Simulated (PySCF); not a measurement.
**BAt: energy against distance**

Set-up: basis B def2-SVPD, At def2-SVPD with ECP60; scalar-relativistic core potentials; PySCF 2.14. Energies in eV from B + At in their ground configurations at the same level. State: ¹Σ⁺ (singlet), closed shell.

Curves on a restricted Hartree–Fock reference rise too fast on stretching and do not dissociate correctly.

| R (Å) | B3LYP | PBE | RHF-CCSD |
| --- | --- | --- | --- |
| 1.926 | -2.394 | -2.833 |  |
| 2.016 | -2.873 | -3.314 | -2.557 |
| 2.106 | -3.143 | -3.584 | -2.828 |
| 2.173 | -3.244 | -3.686 | -2.929 |
| 2.240 | -3.280 | -3.722 | -2.963 |
| 2.307 | -3.265 | -3.707 | -2.947 |
| 2.397 | -3.188 | -3.629 | -2.867 |
| 2.509 | -3.025 | -3.464 | -2.703 |
| 2.643 | -2.772 | -3.208 | -2.449 |
| 2.822 | -2.389 | -2.823 |  |

Q: Put a parabola through the three lowest points of the B3LYP curve and estimate Re, k and ωe (reduced mass 10.46 u; 1 eV/Å² = 0.16022 mdyn/Å; ωe = 1302.8·√(k/μ) cm⁻¹).

A: Through R = 2.173, 2.24, 2.307 Å the second-order coefficient is 5.68 eV/Å², so Re ≈ 2.254 Å, k ≈ 1.82 mdyn/Å and ωe ≈ 543 cm⁻¹. A polynomial fit of higher order to the unrounded B3LYP energies gives Re = 2.252 Å, k = 1.70 mdyn/Å, ωe = 525 cm⁻¹; anharmonicity and rounding make the difference.

The higher-order fit for each curve: B3LYP: Re = 2.252 Å, ωe = 525 cm⁻¹, De = 3.28 eV; PBE: Re = 2.252 Å, ωe = 528 cm⁻¹, De = 3.72 eV; RHF-CCSD: Re = 2.249 Å, ωe = 529 cm⁻¹, De = 2.96 eV.

Correlated steps freeze 5 core orbitals. Correlated levels converge slowly with the basis: in double zeta they bind strong bonds too weakly, by up to about 1 eV, and carry superposition errors of some tenths. Spin–orbit coupling is left out, which matters for elements this heavy, above all for dissociation energies. Where the molecule has an RHF reference, its open-shell atoms are computed with UHF. The CCSD T1 diagnostic is raised, a sign that a single reference may not be enough here.
